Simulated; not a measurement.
Results of a calculation; reference values are marked as such.
Lr2+, configuration [Rn] 5f14 6f1 (not the ground configuration). Level of theory: scalar-relativistic Kohn-Sham, r2SCAN, spin-polarised, spherical densities, finite nucleus; open shells are filled with parallel spins first (spin-orbit coupling, left out, can overturn this in heavy ions); meta-GGA in the generalised Kohn-Sham scheme; Fermi nuclear charge, rms radius 5.95 fm (estimated from 0.836 A^(1/3) + 0.57 fm) (a radial shooting solver on a logarithmic mesh with Libxc functionals).

Local quantities along the radius. ELF = 1/(1 + alpha^2) is the electron localisation function; alpha = (tau - tau_W)/tau_unif compares the Pauli kinetic energy density with that of the uniform gas (summed over spins). tau is taken from the large components.

```
   r/bohr * ELF (the largest magnitude, 1, reaches the edge; | marks zero)
 0.001129 |                                                      *
 0.001336 |                                                      *
  0.00158 |                                                      *
  0.00187 |                                                      *
 0.002211 |                                                      *
 0.002616 |                                                      *
 0.003095 |                                                      *
 0.003661 |                                                      *
  0.00433 |                                                     *
 0.005123 |                                                     *
  0.00606 |                                                    *
 0.007111 |                                                  *
 0.008412 |                                             *
 0.009951 |                                     *
  0.01177 |                           *
  0.01392 |                   *
  0.01647 |                 *
  0.01949 |                     *
  0.02305 |                            *
  0.02727 |                                    *
  0.03225 |                                        *
  0.03816 |                                       *
  0.04514 |                                 *
  0.05339 |                       *
  0.06316 |                  *
  0.07471 |                      *
  0.08838 |                                *
   0.1046 |                                     *
   0.1237 |                                  *
   0.1463 |                       *
   0.1731 |                 *
   0.2047 |                         *
   0.2422 |                                    *
   0.2865 |                                      *
   0.3389 |                             *
   0.4009 |                *
   0.4742 |                   *
    0.561 |                               *
   0.6636 |                                  *
    0.785 |                              *
   0.9286 |                         *
    1.098 |                         *
    1.299 |                           *
    1.525 |                            *
    1.804 |                        *
    2.134 |              *
    2.524 |   *
    2.986 *
    3.532 *
    4.178 |*
    4.943 |*
    5.847 |*
    6.917 |*
    8.182 |*
    9.679 *
    11.45 *
    13.54 *
    16.02 *
```

On this mesh the ELF has minima near r = 0.016, 0.063, 0.17, 0.40, 1.1 bohr, which separate the shells, and maxima near 0.032 (0.74), 0.10 (0.70), 0.29 (0.70), 0.66 (0.64), 1.5 (0.52).

Self-consistent cycle (total energy in hartree, residual of the potential): 1: -37466.36580, 2e+01; 2: -37490.99115, 1e+01; 3: -37495.22151, 2e+00; 4: -37495.13011, 9e-01; 5: -37495.30553, 2e-01; 6: -37495.38688, 6e-02; 7: -37495.38955, 7e-03; 8: -37495.38990, 3e-03; 9: -37495.38993, 1e-03; 10: -37495.38992, 1e-03; 11: -37495.38992, 3e-04; 12: -37495.38993, 1e-04; 13: -37495.38993, 1e-04; 14: -37495.38993, 7e-05; 15: -37495.38992, 6e-05; 16: -37495.38993, 4e-05; 17: -37495.38993, 1e-05; 18: -37495.38993, 1e-05.

The calculation behind this took 0.43 s on one thread of Arm Neoverse V2. The host was shared with other jobs.
